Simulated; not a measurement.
Isoelectronic series with 30 electrons, all held in the configuration [Ar] 3d10 4s2, which need not be the ground one along the series. All-electron calculation, scalar-relativistic Kohn-Sham, PBE, spin-polarised, spherical densities, point nucleus. Program: a radial shooting solver on a logarithmic mesh with Libxc functionals. Total energies (hartree) and orbital eigenvalues (hartree):

ion,E (hartree),4s,3d,3p,3s
Sb21+,-6290.70472,-23.79640,-40.36284,-48.84891,-54.48799
I23+,-6875.91145,-27.64518,-46.83240,-55.97345,-62.17795
Cs25+,-7489.7059,-31.77722,-53.75455,-63.57721,-70.39617
La27+,-8132.4744,-36.19568,-61.12928,-71.66283,-79.15083
Pr29+,-8804.6310,-40.90411,-68.95682,-80.23327,-88.45093
Pm31+,-9506.6187,-45.90640,-77.23752,-89.29178,-98.30638
Eu33+,-10238.9119,-51.20685,-85.97189,-98.84189,-108.7280
Tb35+,-11002.0185,-56.81011,-95.16054,-108.8873,-119.7275
Ho37+,-11796.4826,-62.72125,-104.8042,-119.4322,-131.3177
Tm39+,-12622.8873,-68.94579,-114.9037,-130.4807,-143.5123
Lu41+,-13481.8583,-75.48969,-125.4598,-142.0373,-156.3266
Ta43+,-14374.0676,-82.35942,-136.4737,-154.1067,-169.7767
Re45+,-15300.2381,-89.56198,-147.9462,-166.6939,-183.8804
Ir47+,-16261.1484,-97.10498,-159.8785,-179.8041,-198.6570
Au49+,-17257.6387,-104.9967,-172.2718,-193.4427,-214.1273
Tl51+,-18290.6177,-113.2460,-185.1272,-207.6154,-230.3143
Bi53+,-19361.0699,-121.8626,-198.4460,-222.3281,-247.2430
At55+,-20470.0651,-130.8573,-212.2296,-237.5869,-264.9405
Fr57+,-21618.7688,-140.2416,-226.4792,-253.3982,-283.4370
Ac59+,-22808.4549,-150.0283,-241.1962,-269.7687,-302.7655
Pa61+,-24040.5200,-160.2313,-256.3821,-286.7052,-322.9624
Np63+,-25316.5018,-170.8659,-272.0383,-304.2150,-344.0680
Am65+,-26638.0999,-181.9493,-288.1661,-322.3054,-366.1273

Cost: 23 timed runs behind this took 0.2 to 0.4 s of wall time each (median 0.35 s), on one thread (processor not recorded).
